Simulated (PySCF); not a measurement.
PySCF input file for C3H3BFNO, SMILES C1=COB(N=C1)F, PBE/def2-TZVP. The structure is a stationary point at B3LYP-D3(BJ)/def2-SVP. The structure was generated by enumeration, and PubChem lists no compound with its InChIKey, so it may never have been made.

```python
import numpy as np
from pyscf import gto, scf, dft, lo
from pyscf.data import radii
from pyscf.prop.polarizability import rks as pol

mol = gto.M(
    atom='''
    F    -0.00727200   -2.27669578    0.00000000
    B    -0.07962646   -0.95351102    0.00000000
    N    -1.30374732   -0.23038599   -0.00000000
    C    -1.20605266    1.06445162   -0.00000000
    C     0.04910972    1.77634515   -0.00000000
    C     1.18871113    1.03573432   -0.00000000
    O     1.15488141   -0.29689181    0.00000000
    H    -2.13035277    1.66770123    0.00000001
    H     0.09092231    2.86566539    0.00000001
    H     2.19958163    1.45310036   -0.00000000
    ''',
    basis='def2-TZVP',
    charge=0,
    spin=0,
    symmetry=True,
    max_memory=1600,
    verbose=4,
)
mf = dft.RKS(mol, xc='pbe').density_fit(auxbasis='def2-universal-jkfit')
mf.grids.level = 3
mf.conv_tol = 1e-10
mf.max_cycle = 100
mf.kernel()
mf.analyze()

# [left out here: the lines that compute and print the populations, bond orders and multipoles]
```

Log of the run:

```
PySCF version 2.14.0

[INPUT] verbose = 4
[INPUT] num. atoms = 10
[INPUT] num. electrons = 50
[INPUT] charge = 0
[INPUT] spin (= nelec alpha-beta = 2S) = 0
[INPUT] symmetry True subgroup None
[INPUT] Mole.unit = angstrom
[INPUT] Symbol           X                Y                Z      unit          X                Y                Z       unit  Magmom
[INPUT]  1 F     -0.007272000000  -2.276695780000   0.000000000000 AA   -0.013742088378  -4.302331493153   0.000000000000 Bohr   0.0
[INPUT]  2 B     -0.079626460000  -0.953511020000   0.000000000000 AA   -0.150472201669  -1.801874684555   0.000000000000 Bohr   0.0
[INPUT]  3 N     -1.303747320000  -0.230385990000   0.000000000000 AA   -2.463725370436  -0.435366424037   0.000000000000 Bohr   0.0
[INPUT]  4 C     -1.206052660000   1.064451620000   0.000000000000 AA   -2.279109219203   2.011522034650   0.000000000000 Bohr   0.0
[INPUT]  5 C      0.049109720000   1.776345150000   0.000000000000 AA    0.092803920854   3.356805836199   0.000000000000 Bohr   0.0
[INPUT]  6 C      1.188711130000   1.035734320000   0.000000000000 AA    2.246338476922   1.957254202613   0.000000000000 Bohr   0.0
[INPUT]  7 O      1.154881410000  -0.296891810000   0.000000000000 AA    2.182409571252  -0.561044209526   0.000000000000 Bohr   0.0
[INPUT]  8 H     -2.130352770000   1.667701230000   0.000000010000 AA   -4.025783284009   3.151498582300   0.000000018897 Bohr   0.0
[INPUT]  9 H      0.090922310000   2.865665390000   0.000000010000 AA    0.171818264513   5.415322751745   0.000000018897 Bohr   0.0
[INPUT] 10 H      2.199581630000   1.453100360000   0.000000000000 AA    4.156606869324   2.745961711907   0.000000000000 Bohr   0.0

nuclear repulsion = 270.361793863296
point group symmetry = Cs
symmetry origin: [ 1.88972614e-09 -3.77945071e-10  7.55890450e-10]
symmetry axis x: [ 1.00000000e+00  3.35163447e-09 -4.14473157e-10]
symmetry axis y: [ 3.35163447e-09 -1.00000000e+00 -4.64747578e-10]
[...]
MO #224 (A" #72), energy= 8.22446936353434 occ= 0
MO #225 (A' #153), energy= 8.31789271612411 occ= 0
MO #226 (A" #73), energy= 8.61821771327988 occ= 0
MO #227 (A' #154), energy= 8.76166173751784 occ= 0
MO #228 (A' #155), energy= 8.91467393614563 occ= 0
MO #229 (A' #156), energy= 15.9045170304007 occ= 0
MO #230 (A' #157), energy= 22.0606255316121 occ= 0
MO #231 (A' #158), energy= 22.3368443768982 occ= 0
MO #232 (A' #159), energy= 22.5928369623186 occ= 0
MO #233 (A' #160), energy= 31.9342855077291 occ= 0
MO #234 (A' #161), energy= 43.5376498778495 occ= 0
MO #235 (A' #162), energy= 56.7692607263893 occ= 0
 ** Mulliken pop on meta-lowdin orthogonal AOs  **
 ** Mulliken pop  **
pop of  0 F 1s            1.99995
pop of  0 F 2s            1.76797
pop of  0 F 3s            0.00328
pop of  0 F 4s            0.00083
pop of  0 F 5s            0.00003
pop of  0 F 2px           1.91827
pop of  0 F 2py           1.72860
pop of  0 F 2pz           1.83844
pop of  0 F 3px           0.00364
pop of  0 F 3py           0.00033
pop of  0 F 3pz           0.00137
pop of  0 F 4px           0.00017
pop of  0 F 4py           0.00038
pop of  0 F 4pz           0.00014
pop of  0 F 3dxy          0.00130
pop of  0 F 3dyz          0.00157
pop of  0 F 3dz^2         0.00122
pop of  0 F 3dxz          0.00002
pop of  0 F 3dx2-y2       0.00396
pop of  0 F 4dxy          0.00012
pop of  0 F 4dyz          0.00016
pop of  0 F 4dz^2         0.00020
pop of  0 F 4dxz          0.00001
pop of  0 F 4dx2-y2       0.00067
pop of  0 F 4f-3          0.00020
pop of  0 F 4f-2          0.00000
pop of  0 F 4f-1          0.00010
pop of  0 F 4f+0          0.00002
pop of  0 F 4f+1          0.00000
pop of  0 F 4f+2          0.00005
pop of  0 F 4f+3          0.00007
pop of  1 B 1s            1.99952
pop of  1 B 2s            0.63118
pop of  1 B 3s            0.00994
pop of  1 B 4s            0.00057
pop of  1 B 5s            0.00124
pop of  1 B 2px           0.67450
pop of  1 B 2py           0.57590
pop of  1 B 2pz           0.53130
pop of  1 B 3px           0.02480
pop of  1 B 3py           0.01829
pop of  1 B 3pz           0.00421
pop of  1 B 4px           0.00218
pop of  1 B 4py           0.00206
pop of  1 B 4pz           0.00016
pop of  1 B 3dxy          0.00422
pop of  1 B 3dyz          0.00509
pop of  1 B 3dz^2         0.00110
pop of  1 B 3dxz          0.00144
pop of  1 B 3dx2-y2       0.00272
pop of  1 B 4dxy          0.00110
pop of  1 B 4dyz          0.00037
pop of  1 B 4dz^2         0.00025
pop of  1 B 4dxz          0.00022
pop of  1 B 4dx2-y2       0.00157
pop of  1 B 4f-3          0.00044
pop of  1 B 4f-2          0.00005
pop of  1 B 4f-1          0.00100
pop of  1 B 4f+0          0.00061
pop of  1 B 4f+1          0.00059
pop of  1 B 4f+2          0.00019
pop of  1 B 4f+3          0.00048
pop of  2 N 1s            1.99989
pop of  2 N 2s            1.36819
pop of  2 N 3s            0.00844
pop of  2 N 4s            0.00105
pop of  2 N 5s            0.00004
pop of  2 N 2px           1.58154
pop of  2 N 2py           1.22472
pop of  2 N 2pz           1.11777
pop of  2 N 3px           0.00842
pop of  2 N 3py           0.00541
pop of  2 N 3pz           0.00132
pop of  2 N 4px           0.00046
pop of  2 N 4py           0.00054
pop of  2 N 4pz           0.00008
pop of  2 N 3dxy          0.00205
pop of  2 N 3dyz          0.00092
pop of  2 N 3dz^2         0.00351
pop of  2 N 3dxz          0.00169
pop of  2 N 3dx2-y2       0.00316
pop of  2 N 4dxy          0.00022
pop of  2 N 4dyz          0.00005
pop of  2 N 4dz^2         0.00042
pop of  2 N 4dxz          0.00014
pop of  2 N 4dx2-y2       0.00015
pop of  2 N 4f-3          0.00089
pop of  2 N 4f-2          0.00003
pop of  2 N 4f-1          0.00022
pop of  2 N 4f+0          0.00012
pop of  2 N 4f+1          0.00019
pop of  2 N 4f+2          0.00002
pop of  2 N 4f+3          0.00020
pop of  3 C 1s            1.99986
pop of  3 C 2s            0.98563
pop of  3 C 3s            0.00489
pop of  3 C 4s            0.00085
pop of  3 C 5s            0.00013
pop of  3 C 2px           1.06961
pop of  3 C 2py           0.97811
pop of  3 C 2pz           0.85894
pop of  3 C 3px           0.00628
pop of  3 C 3py           0.00934
pop of  3 C 3pz           0.00042
pop of  3 C 4px           0.00056
pop of  3 C 4py           0.00135
pop of  3 C 4pz           0.00011
pop of  3 C 3dxy          0.00314
pop of  3 C 3dyz          0.00187
pop of  3 C 3dz^2         0.00177
pop of  3 C 3dxz          0.00066
pop of  3 C 3dx2-y2       0.00183
pop of  3 C 4dxy          0.00063
pop of  3 C 4dyz          0.00003
pop of  3 C 4dz^2         0.00018
pop of  3 C 4dxz          0.00003
pop of  3 C 4dx2-y2       0.00044
pop of  3 C 4f-3          0.00091
pop of  3 C 4f-2          0.00001
pop of  3 C 4f-1          0.00063
pop of  3 C 4f+0          0.00031
pop of  3 C 4f+1          0.00051
pop of  3 C 4f+2          0.00001
pop of  3 C 4f+3          0.00015
pop of  4 C 1s            1.99985
pop of  4 C 2s            0.99481
pop of  4 C 3s            0.00393
pop of  4 C 4s            0.00045
pop of  4 C 5s            0.00008
pop of  4 C 2px           1.02484
pop of  4 C 2py           1.10260
pop of  4 C 2pz           1.06862
pop of  4 C 3px           0.00585
pop of  4 C 3py           0.00357
pop of  4 C 3pz           0.00275
pop of  4 C 4px           0.00083
pop of  4 C 4py           0.00092
pop of  4 C 4pz           0.00012
pop of  4 C 3dxy          0.00186
pop of  4 C 3dyz          0.00046
pop of  4 C 3dz^2         0.00209
pop of  4 C 3dxz          0.00026
pop of  4 C 3dx2-y2       0.00060
pop of  4 C 4dxy          0.00027
pop of  4 C 4dyz          0.00013
pop of  4 C 4dz^2         0.00017
pop of  4 C 4dxz          0.00010
pop of  4 C 4dx2-y2       0.00071
pop of  4 C 4f-3          0.00108
pop of  4 C 4f-2          0.00000
pop of  4 C 4f-1          0.00064
pop of  4 C 4f+0          0.00037
pop of  4 C 4f+1          0.00041
pop of  4 C 4f+2          0.00007
pop of  4 C 4f+3          0.00014
pop of  5 C 1s            1.99985
pop of  5 C 2s            0.96872
pop of  5 C 3s            0.00480
pop of  5 C 4s            0.00094
pop of  5 C 5s            0.00016
pop of  5 C 2px           1.11430
pop of  5 C 2py           0.81511
pop of  5 C 2pz           0.93388
pop of  5 C 3px           0.00576
pop of  5 C 3py           0.00978
pop of  5 C 3pz           0.00151
pop of  5 C 4px           0.00083
pop of  5 C 4py           0.00088
pop of  5 C 4pz           0.00024
pop of  5 C 3dxy          0.00281
pop of  5 C 3dyz          0.00269
pop of  5 C 3dz^2         0.00199
pop of  5 C 3dxz          0.00064
pop of  5 C 3dx2-y2       0.00180
pop of  5 C 4dxy          0.00055
pop of  5 C 4dyz          0.00009
pop of  5 C 4dz^2         0.00016
pop of  5 C 4dxz          0.00009
pop of  5 C 4dx2-y2       0.00057
pop of  5 C 4f-3          0.00090
pop of  5 C 4f-2          0.00001
pop of  5 C 4f-1          0.00052
pop of  5 C 4f+0          0.00037
pop of  5 C 4f+1          0.00073
pop of  5 C 4f+2          0.00003
pop of  5 C 4f+3          0.00018
pop of  6 O 1s            1.99993
pop of  6 O 2s            1.54136
pop of  6 O 3s            0.00333
pop of  6 O 4s            0.00088
pop of  6 O 5s            0.00004
pop of  6 O 2px           1.71542
pop of  6 O 2py           1.37775
pop of  6 O 2pz           1.61272
pop of  6 O 3px           0.00394
pop of  6 O 3py           0.00547
pop of  6 O 3pz           0.00139
pop of  6 O 4px           0.00056
pop of  6 O 4py           0.00017
pop of  6 O 4pz           0.00031
pop of  6 O 3dxy          0.00174
pop of  6 O 3dyz          0.00095
pop of  6 O 3dz^2         0.00265
pop of  6 O 3dxz          0.00140
pop of  6 O 3dx2-y2       0.00345
pop of  6 O 4dxy          0.00018
pop of  6 O 4dyz          0.00005
pop of  6 O 4dz^2         0.00036
pop of  6 O 4dxz          0.00013
pop of  6 O 4dx2-y2       0.00020
pop of  6 O 4f-3          0.00055
pop of  6 O 4f-2          0.00005
pop of  6 O 4f-1          0.00020
pop of  6 O 4f+0          0.00015
pop of  6 O 4f+1          0.00015
pop of  6 O 4f+2          0.00002
pop of  6 O 4f+3          0.00012
pop of  7 H 1s            0.87250
pop of  7 H 2s            0.00539
pop of  7 H 3s            0.00312
pop of  7 H 2px           0.00081
pop of  7 H 2py           0.00023
pop of  7 H 2pz           0.00005
pop of  8 H 1s            0.85192
pop of  8 H 2s            0.00520
pop of  8 H 3s            0.00287
pop of  8 H 2px           0.00008
pop of  8 H 2py           0.00068
pop of  8 H 2pz           0.00025
pop of  9 H 1s            0.84946
pop of  9 H 2s            0.00637
pop of  9 H 3s            0.00339
pop of  9 H 2px           0.00076
pop of  9 H 2py           0.00028
pop of  9 H 2pz           0.00016
 [note: PySCF takes these on meta-Lowdin orbitals]
 ** Mulliken atomic charges  **
charge of    0F =     -0.27306
charge of    1B =      0.50273
charge of    2N =     -0.33184
charge of    3C =      0.07079
charge of    4C =     -0.21859
charge of    5C =      0.12912
charge of    6O =     -0.27563
charge of    7H =      0.11790
charge of    8H =      0.13900
charge of    9H =      0.13958
Dipole moment(X, Y, Z, Debye):  1.55320,  3.62267,  0.00000
Mulliken charges [-0.1997  0.3023 -0.1915 -0.0027 -0.1669  0.078  -0.1939  0.115   0.1254
  0.134 ] spin [0. 0. 0. 0. 0. 0. 0. 0. 0. 0.]
lowdin charges [ 0.3593 -0.9488  0.2199 -0.1634 -0.1771 -0.1806  0.4552  0.1393  0.1525
  0.1437] spin [0. 0. 0. 0. 0. 0. 0. 0. 0. 0.]
meta_lowdin charges [-0.2731  0.5027 -0.3318  0.0708 -0.2186  0.1291 -0.2756  0.1179  0.139
  0.1396] spin [0. 0. 0. 0. 0. 0. 0. 0. 0. 0.]
IAO charges [-0.2998  0.6044 -0.4008  0.0619 -0.2577  0.1043 -0.3013  0.1472  0.1706
  0.1713] spin [0. 0. 0. 0. 0. 0. 0. 0. 0. 0.]
bond order F1-B2: Mayer 1.241, Wiberg (Lowdin) 2.088
bond order B2-N3: Mayer 1.311, Wiberg (Lowdin) 1.592
bond order B2-C4: Mayer 0.092, Wiberg (Lowdin) 0.408
bond order N3-C4: Mayer 1.714, Wiberg (Lowdin) 1.975
bond order B2-C5: Mayer 0.025, Wiberg (Lowdin) 0.113
bond order N3-C5: Mayer 0.031, Wiberg (Lowdin) 0.196
bond order C4-C5: Mayer 1.190, Wiberg (Lowdin) 1.397
bond order B2-C6: Mayer 0.039, Wiberg (Lowdin) 0.281
bond order N3-C6: Mayer 0.064, Wiberg (Lowdin) 0.105
bond order C4-C6: Mayer 0.046, Wiberg (Lowdin) 0.271
bond order C5-C6: Mayer 1.635, Wiberg (Lowdin) 1.817
bond order B2-O7: Mayer 1.104, Wiberg (Lowdin) 1.598
bond order C5-O7: Mayer 0.044, Wiberg (Lowdin) 0.185
bond order C6-O7: Mayer 1.195, Wiberg (Lowdin) 1.627
bond order C4-H8: Mayer 0.952, Wiberg (Lowdin) 0.843
bond order C5-H9: Mayer 0.929, Wiberg (Lowdin) 0.826
bond order C6-H9: Mayer 0.011, Wiberg (Lowdin) 0.110
bond order C6-H10: Mayer 0.965, Wiberg (Lowdin) 0.854
dipole / D [1.5532 3.6227 0.    ] traceless quadrupole (Buckingham) / D A [[-0.8501 -0.7914 -0.    ]
 [-0.7914  0.9667  0.    ]
 [-0.      0.     -0.1166]]
ESP charges [-0.3393  1.041  -0.8631  0.6581 -0.7602  0.4006 -0.4971  0.0156  0.246
  0.0984]
Isotropic polarizability 55.6666448598
Polarizability anisotropy 33.4451367996
```

The calculation finished and met its thresholds.

Cost: very roughly 90 core-seconds.
